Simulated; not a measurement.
Reactions of H8OSSi3, SMILES `O[SiH2][SiH]([SiH3])S`.

Gas-phase electronic energies from the program, PBE0-D4/def2-TZVP geometries. CCSD(T)/CBS adds triple-zeta CCSD(T) − MP2 to the extrapolated MP2 energy (def2 sets, frozen cores). This one scheme is used for every species. def2 core potentials past Kr. For Ge, In, Se outer-core shells are correlated without core-valence functions, which leaves a few kJ/mol of doubt a bond. Scalar relativity is left out up to krypton. Each species was taken in one conformer, which may not be the lowest.

(1) Order these by ΔE at CCSD(T)/CBS, lowest first. (Estimate.)
A. `O[SiH2][SiH]([SiH3])S` + `N[SiH2][SiH3]` → `O[SiH2]N[SiH2][SiH3]` + `[SiH3][SiH2]S`
B. `O[SiH2][SiH]([SiH3])S` + `C[SeH]` → `C[Se][SiH2]O` + `[SiH3][SiH2]S`
C. `O[SiH2][SiH]([SiH3])S` + `F[SiH2]Cl` → `O[SiH2][SiH2]Cl` + `F[SiH]([SiH3])S`
D. `O[SiH2][SiH]([SiH3])S` + `[CH3][In]([NH2])[OH]` → `[CH3][In]([NH2])[O][SiH3]` + `O[SiH2][SiH2]S`
E. `O[SiH2][SiH]([SiH3])S` + `C=C[SiH](O)O` → `C=C[SiH](O)[SiH2]O` + `O[SiH]([SiH3])S`
F. `O[SiH2][SiH]([SiH3])S` + `Cl[B](Cl)[GeH3]` → `[SiH3][GeH2][B](Cl)Cl` + `O[SiH2][SiH2]S`

Largest T1 diagnostic: 0.015, for `[CH3][In]([NH2])[OH]`.

Results:

(1) D (-1.08 eV), A (-0.82 eV), B (-0.67 eV), F (-0.18 eV), C (+0.16 eV), E (+0.46 eV).

Wall-clock times of runs on species here: PBE0-D4/def2-TZVP vibrational analysis (11 runs), 21 s to 2.7 min each. They ran on 2 to 4 threads of various AMD EPYC, Arm Neoverse and Intel Xeon processors (where recorded), plus one NVIDIA H100 GPU for one of the runs. Some shared hosts and GPUs; development build.
